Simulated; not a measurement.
Reactions of C₂H₆ClFSi (`C[SiH](F)CCl`).

Gas-phase electronic energies from the program, PBE0-D4/def2-TZVP geometries. CBS: MP2 limit from def2 TZ/QZ plus the TZ coupled-cluster correction, frozen cores. This one scheme is used for every species. DFT in def2-TZVPP. B3LYP here is the variant with VWN-RPA as its local correlation; programs differ in this. def2 core potentials past Kr. For Ge, Sn outer-core shells are correlated without core-valence functions, which leaves a few kJ/mol of doubt a bond. Scalar relativity is left out up to krypton. One conformer a species, not always the lowest.

```
                                                                     reaction  B3LYP-D4 (kcal/mol)  B2PLYP (kcal/mol)  ωB97X-V (kcal/mol)  CCSD(T)/CBS(def2) (kcal/mol)
                 `C[SiH](F)CCl` + `[OH][AlH2]` → `C[SiH](F)[O][AlH2]` + `CCl`                -33.9              -34.6               -33.1                         -33.4
                                             `C[SiH](F)CCl` → `FC([SiH3])CCl`                 65.6               67.2                65.1                          68.1
                               `C[SiH](F)CCl` + CH₃OH → `C[SiH](F)CO` + `CCl`                  2.5                2.5                 2.5                           3.1
  `C[SiH](F)CCl` + `C=[N][SnH2][CH3]` → `C=N[SiH](F)CCl` + `[CH3][SnH2][CH3]`                 -7.1               -7.2                -6.8                          -7.1
                                   `C[SiH](F)CCl` + H₂O → `C[SiH](F)CO` + HCl                  9.4                9.6                 9.3                          11.4
                                 `C[SiH](F)CCl` + HCl → `C[SiH](Cl)CCl` + H–F                  9.1                9.8                 9.1                           7.9
                                  `C[SiH](F)CCl` + H₂O → `C[SiH](O)F` + `CCl`                -27.7              -29.1               -27.5                         -26.7
                                `C[SiH](F)CCl` + `CF` → `FC[SiH](F)CCl` + CH₄                  3.9                4.6                 4.3                           5.0
`C[SiH](F)CCl` + `F[CH2][GeH2][GeH3]` → `FC[SiH](F)CCl` + `[CH3][GeH2][GeH3]`                  2.3                2.3                 2.3                           2.3
                                           `C[SiH](F)CCl` → `FCCl` + `C[SiH]`                106.0              106.9               109.5                         109.9
```

Largest T1 diagnostic: 0.013, for `C=[N][SnH2][CH3]`.

Wall times of runs on species here (2 to 12 atoms): PBE0-D4/def2-TZVPP single point (22 runs), 0.15 to 6 s each on 2 to 4 threads; B3LYP-D4/def2-TZVPP single point (22 runs), 0.25 to 10 s each on 2 to 4 threads; wB97X-V/def2-TZVPP single point (22 runs), 0.4 to 14 s each on 2 to 4 threads; CCSD(T)/def2-TZVPP single point (22 runs), 0.25 s to 4.7 min each on 2 to 4 threads, plus one NVIDIA H100 GPU for one of the runs; PBE0-D4/def2-TZVP relaxation (21 runs), 0.65 to 79 s each on 2 to 4 threads, plus one NVIDIA H100 GPU for one of the runs; PBE0-D4/def2-TZVP vibrational analysis (14 runs), 0.8 s to 2.6 min each on 2 to 4 threads. They ran on various AMD EPYC, Arm Neoverse and Intel Xeon processors (where recorded). Some hosts and some GPUs were shared with other jobs. The program was a development build.
